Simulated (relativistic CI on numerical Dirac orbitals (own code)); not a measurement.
## Fr¹⁹⁺: q coefficients and field-shift factors

These numbers are calculated, not measured: Dirac-Coulomb-Breit CI, orbitals from a KLI potential per configuration, derivatives by finite differences, unscaled Slater integrals, QED left out (own radial code, finite nucleus).

CI space (outside the closed core [Kr] 4d10 4f14): 5s2 5p6, 5s2 5p5 5d, 5s 5p6 5d, 5s2 5p5 5f, 5s 5p6 5f, 5p6 5d2, 5p5 5d3, 5p5 5d2 5f. Double excitations out of closed p, d and f shells are left out; levels of such configurations are missing from the list, as are those of other unlisted configurations, and high levels can miss mixing partners.

With x = (α/α₀)² − 1 an excitation energy changes as ω = ω₀ + qx; K = 2q/ω₀ is the relative enhancement. Terms are leading LS components, so labels can repeat. The field-shift factor is F = δν/δ⟨r²⟩ for the transition from the lowest level.

Lowest level 5s2 5p6 1S_0.

```
           Level  ω₀ (cm⁻¹)  q (cm⁻¹)  F (GHz/fm²)
5s2 5p5 5d 3P°_0     649003     25070         21.7
5s2 5p5 5d 3P°_1     666848     31620         22.1
5s2 5p5 5d 3F°_3     682087     27190         20.5
5s2 5p5 5d 3D°_2     687549     27970         21.7
5s2 5p5 5d 3F°_4     723853     84270         24.5
5s2 5p5 5d 1D°_2     734918     84510           26
5s2 5p5 5d 3D°_3     758542     82920         27.4
5s2 5p5 5d 3D°_1     829731    114500         12.8
5s2 5p5 5d 3F°_2    1018632    491500         -141
5s2 5p5 5d 3P°_2    1080031    549200         -134
5s2 5p5 5d 3F°_3    1089604    548600         -135
5s2 5p5 5d 1P°_1    1114342    447100         -119
  5s 5p6 5d 3D_1    1478514    400900        -1060
```

At this charge energies of transitions that change n are usually good to better than 1 %, and those within a shell (Δn = 0) to a few per cent.

Question: Which transition from the lowest level has the largest |K|?

Answer: 5s2 5p5 5d 3P°_2 at 1080031 cm⁻¹, K = 1.02.
